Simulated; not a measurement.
Coupled-cluster diagnostics for BCl2Me (CH3BCl2).

Geometry of the singlet (PBE-D4/def2-SVP):

Cartesian coordinates in Å:
```
B 0.801 0.045 0.032
Cl 1.804 -1.275 -0.577
Cl 1.626 1.497 0.605
C -0.759 -0.054 0.018
H -1.110 0.254 -0.994
H -1.243 0.624 0.747
H -1.118 -1.091 0.168
```

Correlated methods freeze 12 core orbitals.

(1) Estimate the CCSD(T) correlation energy, the shares of MP2 and (T), T1 and the reference's ⟨S²⟩ for: charge 0, singlet, own geometry in def2-TZVPP; charge 1, doublet, vertical in def2-TZVPP; and the rough time on 4 threads of Arm Neoverse V2 on a shared host.

Answers

(1) 
```csv
state,basis,correlation (eV),MP2 share (%),(T) share (%),T1,⟨S²⟩ (pure),wall time
"charge 0, singlet, own geometry",def2-TZVPP,-19.864,89.4,4.1,0.011,0.00 (0.00),23 s
"charge 1, doublet, vertical",def2-TZVPP,-19.075,87.6,4.4,0.030,0.76 (0.75),8 min
```
Customary marks for T1 are 0.02 (closed shells), 0.045 (open shells) and about 0.05 (3d metals). T1 exceeds 0.02 in 1 of 2 rows and 0.045 in 0; the higher it lies, the less the single-reference result can be trusted.
